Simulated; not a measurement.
Reaction (cleavage of the Si–Si bond): `O[SiH2][Si](F)(Cl)Cl` + `C=C[SiH](O)O` → `C=C[SiH](O)O[SiH2]O` + `F[SiH](Cl)Cl`

Computed with an electronic-structure code on PBE0-D4/def2-TZVP structures; ΔE is electronic, products minus reactants. CCSD(T)/CBS adds triple-zeta CCSD(T) − MP2 to the extrapolated MP2 energy (def2 sets, frozen cores). DFT in def2-TZVPP. One conformer a species, not always the lowest.

`O[SiH2][Si](F)(Cl)Cl`:

```xyz
9

O    -0.146    0.081    1.983
Si   -0.693   -0.436    0.521
Si    0.819    0.365   -1.070
F     2.274   -0.244   -0.880
Cl    0.172   -0.194   -2.924
Cl    1.004    2.392   -1.013
H    -0.643   -0.146    2.770
H    -0.749   -1.921    0.425
H    -2.038    0.104    0.188
```

`C=C[SiH](O)O`:

```xyz
11

C     0.159    0.907   -1.639
C     0.215    1.030   -0.315
Si    0.227   -0.415    0.840
O     0.084   -1.735   -0.130
O    -0.973   -0.306    1.960
H     0.145    1.770   -2.300
H     0.125   -0.069   -2.113
H     0.250    2.033    0.110
H     1.453   -0.498    1.670
H     0.169   -2.595    0.283
H    -1.855   -0.123    1.633
```

`C=C[SiH](O)O[SiH2]O`:

Z-matrix (Å, degrees):
```
Si
C 1 1.845
O 1 1.633 2 109.6
O 1 1.652 2 106.8 3 119.7
H 1 1.484 2 113.2 3 -120.2
C 2 1.330 1 122.8 3 5.2
H 2 1.089 1 118.8 3 -175.1
Si 3 1.638 1 138.2 2 95.2
H 4 0.959 1 116.6 2 155.4
H 6 1.086 2 122.3 1 179.9
H 6 1.086 2 121.5 1 -0.2
O 8 1.638 3 111.2 1 29.1
H 8 1.486 3 107.5 1 -93.0
H 8 1.477 3 109.3 1 146.2
H 12 0.961 8 116.2 3 -46.6
```

`F[SiH](Cl)Cl`:

Cartesian coordinates in Å:
```
F -1.260 0.990 0.234
Si -0.021 0.064 -0.093
Cl -0.604 -1.866 0.079
Cl 1.447 0.472 1.239
H 0.438 0.340 -1.459
```

```json
{"level": "r2SCAN-D4", "ΔE (eV)": "-1.42"}
{"level": "PBE0", "ΔE (eV)": "-1.28"}
```

What does CCSD(T)/CBS give? (Best estimate.)

Computed: -1.48 eV. The listed levels differ from it by 0.06, 0.20 eV.

Largest T1 diagnostic among the species: 0.012.

In def2-TZVPP, CCSD(T) changes the Hartree–Fock value by +0.19 eV (the triples alone add +0.03 eV) and MP2 changes it by +0.14 eV. From PBE to PBE0 (25 % exact exchange), in def2-TZVPP and without D4, ΔE moves by −0.11 eV.

CCSD(T)/CBS has its own doubt, a few kJ/mol and more with outer-core shells, so smaller differences from it don't rank the levels.

Wall-clock times of runs on species here (5 to 15 atoms): PBE0-D4/def2-TZVPP single point (4 runs), 1.9 to 6.5 s each on 2 to 4 threads, plus one NVIDIA H100 GPU for one of the runs; r2SCAN-D4/def2-TZVPP single point (4 runs), 2.7 to 7.5 s each on 2 to 4 threads, plus one NVIDIA H100 GPU for one of the runs; CCSD(T)/def2-TZVPP single point (4 runs), 18 s to 4 min each on 2 to 4 threads, plus one NVIDIA H100 GPU for one of the runs; PBE0-D4/def2-TZVP vibrational analysis (3 runs), 53 s to 3.4 min each on 2 to 4 threads. They ran on AMD EPYC 7R13 or Arm Neoverse V2 (where recorded). Some hosts and some GPUs were shared, so the times are rough. The program was a development build.
